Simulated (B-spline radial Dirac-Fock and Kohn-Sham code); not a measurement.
## How core holes in Pa⁴⁺ decay

System: protactinium as Pa⁴⁺, [Rn] 5f1.

Model: one-electron (LDA, Dirac) transition rates at Dirac-Fock energies. Program: a radial finite-basis atomic code.

Partial widths are in eV. Coster-Kronig decay leaves a hole in the same principal shell; its rates are the weakest part of the model, often 1.5 to 2.5 times too large and more for N holes. Holes without an open Auger channel, or with an unreliable SCF state, are not listed.

| hole | radiative | Auger | Coster-Kronig | total | fluorescence yield | lifetime (fs) |
| --- | --- | --- | --- | --- | --- | --- |
| 1s | 87.0 | 2.02 | 0 | 89.0 | 0.977 | 0.00740 |
| 2s | 2.33 | 2.23 | 11.6 | 16.1 | 0.144 | 0.0408 |
| 2p1/2 | 4.01 | 3.10 | 0.848 | 7.96 | 0.504 | 0.0827 |
| 2p3/2 | 3.40 | 4.53 | 0 | 7.93 | 0.428 | 0.0830 |
| 3s | 0.108 | 1.61 | 17.6 | 19.3 | 0.00561 | 0.0341 |
| 3p1/2 | 0.118 | 1.72 | 12.7 | 14.6 | 0.00808 | 0.0452 |
| 3p3/2 | 0.131 | 2.37 | 8.11 | 10.6 | 0.0123 | 0.0621 |
| 3d3/2 | 0.166 | 3.21 | 0.0521 | 3.43 | 0.0483 | 0.192 |
| 3d5/2 | 0.154 | 3.43 | 0 | 3.58 | 0.0429 | 0.184 |
| 4s | 0.00608 | 0.408 | 11.8 | 12.2 | 0.000499 | 0.0540 |
| 4p1/2 | 0.00763 | 0.445 | 12.7 | 13.1 | 0.000581 | 0.0501 |
| 4p3/2 | 0.00541 | 0.502 | 7.49 | 8.00 | 0.000676 | 0.0823 |
| 4d3/2 | 0.00377 | 0.608 | 4.76 | 5.37 | 0.000702 | 0.123 |
| 4d5/2 | 0.00292 | 0.696 | 5.14 | 5.84 | 0.000501 | 0.113 |
| 4f5/2 | 0.000108 | 0.149 | 0 | 0.149 | 0.000723 | 4.42 |
| 4f7/2 | 9.81e-05 | 0.156 | 0 | 0.156 | 0.000628 | 4.21 |

Values without a named source are computed, but for edge energies of neutral atoms, which are taken from tables.
